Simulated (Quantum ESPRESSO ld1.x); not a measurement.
Cf LXXV, configuration [Ar] 3d6.

Method: Dirac Kohn-Sham, LDA (Slater exchange, VWN5 correlation), spin-unpolarised, spherical densities, point nucleus; open shells fill j = l - 1/2 first; computed with ld1.x of Quantum ESPRESSO 7.5.

Energy parts (eV):
| part | energy |
|---|---|
| total | -737926 |
| kinetic | 978995 |
| electron-nucleus | -1796357 |
| Hartree | 87654 |
| exchange-correlation | -8219 |

Orbitals (lengths in bohr, moments of r in powers of bohr):
orbital  occ.  eigenvalue (eV)       <r^4>      <r>  <1/r>  small-component weight
1s1/2       2          -141148   1.381e-07  0.01237  138.9                1.48e-01
2s1/2       2         -31550.6  0.00001777  0.05088  35.76                3.57e-02
2p1/2       2         -30711.3   9.945e-06  0.04082  35.56                3.57e-02
2p3/2       4         -25395.1  0.00002086  0.05177  24.65                2.95e-02
3s1/2       2         -11834.2   0.0005539   0.1291  13.39                1.32e-02
3p1/2       2         -11488.8   0.0004557   0.1203  13.26                1.31e-02
3p3/2       4         -10134.8   0.0007481   0.1379  10.32                1.14e-02
3d3/2       4         -9658.64   0.0004398   0.1176  10.18                1.12e-02
3d5/2       2         -9384.12   0.0005042   0.1227  9.634                1.08e-02

The highest occupied level is 3d5/2 at -9384.1 eV. Summed over all electrons, <r^2> = 0.2840 bohr^2, which gives a Langevin (diamagnetic) susceptibility term of -0.225 x 10^-6 cm^3/mol.

Cost: the calculation behind this took 0.6 s on one thread (processor not recorded).
